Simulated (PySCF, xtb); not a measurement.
Ga(H)2(Me)(OH2) (CH₇GaO), SMILES O.[CH3][GaH2] (of its parts, which are bonded in the computed structure), neutral, multiplicity 1.

xtb with GFN2-xTB at its own geometry gives an orbital gap of 6.65 eV and a dipole moment of 4.88 D.

Coordinates come from a ωB97X-D3(BJ)/def2-SVP optimisation. The structure was generated by enumeration; whether it is a known compound was not checked.

Q: What does PBE/def2-TZVPD (PySCF) give? (Estimate from the structure and the level; the computed values follow.)

A: gap 4.51 eV (levels -6.13 and -1.62 eV), dipole 3.43 D.
